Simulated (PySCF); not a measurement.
Nuclear repulsion and electron count by hand

System: HCl3Ge, charge -1, doublet, at a GFN2-xTB geometry (a state made from the parent by changing its charge; the spin is typed, not shown lowest). Level: HF/STO-3G (PySCF). Sums are taken with unrounded values, so a last digit can differ.

Coordinates (Å):

```
atom         x         y         z
----  --------  --------  --------
Ge1    0.18962   0.14466   0.11687
Cl2   -0.81013   2.36575  -0.06066
Cl3    2.01410  -1.47877   0.11575
Cl4   -1.55984  -1.16332  -0.38023
H5    -0.01799   0.06880   1.78739
```

Work out the nuclear repulsion energy and the numbers of alpha and beta electrons.

In atomic units each pair adds Z_i Z_j / r_ij, with r in bohr (1 bohr = 0.529177 Å).
| pair | r (Å) | r (bohr) | Z_i Z_j | term (Eh) |
|---|---|---|---|---|
| Ge1-Cl2 | 2.4422 | 4.6151 | 544 | 117.8749 |
| Ge1-Cl3 | 2.4422 | 4.6151 | 544 | 117.8749 |
| Ge1-Cl4 | 2.2402 | 4.2334 | 544 | 128.5029 |
| Ge1-H5 | 1.6851 | 3.1843 | 32 | 10.0492 |
| Cl2-Cl3 | 4.7737 | 9.0209 | 289 | 32.0367 |
| Cl2-Cl4 | 3.6220 | 6.8445 | 289 | 42.2237 |
| Cl2-H5 | 3.0527 | 5.7687 | 17 | 2.9469 |
| Cl3-Cl4 | 3.6220 | 6.8445 | 289 | 42.2237 |
| Cl3-H5 | 3.0527 | 5.7687 | 17 | 2.9469 |
| Cl4-H5 | 2.9315 | 5.5398 | 17 | 3.0687 |
The sum is 499.7486 Eh; PySCF gives 499.7486 Eh. The atomic numbers add up to 84, so at charge -1 there are 85 electrons; multiplicity 2 means 1 unpaired, so 43 alpha and 42 beta.
